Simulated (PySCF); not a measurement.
Match each property card to its molecule.

Structures:
1. `C[Si](C)(C)c1occp1`
2. `CC[P@@+]1(C)CC=C([SiH3])C1`
3. `CC(=O)/C=[C]\OC(C)=S` [radical]
4. `C[C]OC` [triplet]

Card P (geometry GFN2-xTB):
* Rotational constants A, B, C: 2.087, 0.633, 0.584 GHz
* Point group: C1
* 13C chemical shifts (computed TMS as zero) by class (GIAO PBE0/pcSseg-1): 145.9 (1 C), 142.3 (1 C), 38.7 (1 C), 38.6 (1 C), 23.4 (1 C), 8.5 (1 C), 7.8 (1 C) ppm
* Isotropic shieldings of nuclei other than C and H, by class (GIAO PBE0/pcSseg-1): 420 (1 Si), 279 (1 P) ppm

Card Q (geometry GFN2-xTB):
* Rotational constants A, B, C: 1.921, 0.814, 0.703 GHz
* HOMO energy (PBE0/pcSseg-1): -6.71 eV
* Point group: C1
* 13C chemical shifts (computed TMS as zero) by class (GIAO PBE0/pcSseg-1): 215.2 (1 C), 158.3 (1 C), 133.1 (1 C), 1.0 (3 C) ppm

Card R (geometry GFN2-xTB):
* Rotational constants A, B, C: 3.294, 0.652, 0.622 GHz
* Point group: C1
* Isotropic g value (unrestricted B3LYP/pcH-1, mean-field spin–orbit): 2.00623
* Largest isotropic hyperfine couplings (means over sets of like nuclei) (unrestricted B3LYP/pcH-1, mean-field spin–orbit): 13C +311.7, 1H +75.4, 13C +67.7, 17O -35.0, 13C +16.6 MHz

Card S (geometry GFN2-xTB):
- Rotational constants A, B, C: 24.633, 4.649, 4.296 GHz
- Largest isotropic hyperfine couplings (means over sets of like nuclei) (unrestricted B3LYP/pcH-1): 13C +306.0, 17O -58.8, 1H +50.0 (×3), 13C +48.6, 13C +40.2 MHz
- Isotropic g value (unrestricted B3LYP/pcH-1, mean-field spin–orbit): 2.00250
- Point group: C1

Each SMILES stands for a single optimised conformer of the isolated species, non-relativistic unless stated. Electronic properties by PySCF. Hyperfine couplings of like nuclei are means over topologically equivalent atoms, whose single values can differ widely in one geometry; on GFN2-xTB geometries they can lie far from the values at a DFT minimum. NMR classes are plain means over equivalent atoms (diastereotopic ones count apart unless rotation or inversion swaps them), as if these changed places fast.

Problem. Which card belongs to which structure?

Solution. P = 2, Q = 1, R = 3, S = 4. What ties each card to its structure:
- 1 (card Q), C6H11OPSi, monoisotopic mass 158.0 u, 9 heavy atoms: 6 C in 4 classes; the least shielded carbon (215.2 ppm) is a substituted aromatic carbon; an asymmetric top with C = 0.703 GHz.
- 2 (card P), [C7H16PSi]+, monoisotopic mass 159.1 u, 9 heavy atoms: 7 C in 7 classes; the least shielded carbon (145.9 ppm) is a fully substituted alkene carbon; an asymmetric top with C = 0.584 GHz, the lowest such constant on the cards.
- 3 (card R), C6H7O2S, monoisotopic mass 143.0 u, 9 heavy atoms: an asymmetric top with C = 0.622 GHz; an open shell with its largest isotropic coupling to 13C.
- 4 (card S), C3H6O, monoisotopic mass 58.0 u, 4 heavy atoms: an asymmetric top with C = 4.296 GHz, the highest such constant on the cards; an open shell with its largest isotropic coupling to 13C.

Cost: 4 timed runs behind this (inputs of 10 to 25 atoms) needed 49 s to 3 min of wall time each, on one thread of various Arm Neoverse and Intel Xeon processors (where recorded). Some hosts were shared, so the times are rough.
